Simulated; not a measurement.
Coulomb parameter of the 6d shell of the hassium ion Hs+ in the model configuration [Rn] 5f14 6d3.5 7s2 7p1.5, as a second difference U = [E(n + 0.5) + E(n - 0.5) - 2 E(n)] / (0.5)^2 with all orbitals relaxed. "Bare": the charge of the atom changes with n. "Screened": the 7p shell takes up the change at fixed total charge, which measures U(6d,6d) + U(7p,7p) - 2 U(6d,7p). Calculated with a radial shooting solver on a logarithmic mesh with Libxc functionals: Dirac Kohn-Sham, LDA (Slater exchange, Perdew-Wang correlation), spin-unpolarised, spherical densities, finite nucleus; open shells are shared between the two j in proportion to 2j + 1; Fermi nuclear charge, rms radius 5.97 fm (estimated from 0.836 A^(1/3) + 0.57 fm).

case                       configuration  E - E(n) (eV)
start          [Rn] 5f14 6d3.5 7s2 7p1.5          0.000
bare +0.5        [Rn] 5f14 6d4 7s2 7p1.5         -8.070
bare -0.5        [Rn] 5f14 6d3 7s2 7p1.5         10.528
screened +0.5      [Rn] 5f14 6d4 7s2 7p1         -4.267
screened -0.5      [Rn] 5f14 6d3 7s2 7p2          4.665

U(bare) = 9.834 eV, U(screened by 7p) = 1.591 eV, against the Slater integral F0(6d,6d) = 12.855 eV with frozen orbitals.

Timing: 5 timed runs behind this took 0.2 to 0.21 s of wall time each (median 0.2 s), on one thread (processor not recorded).
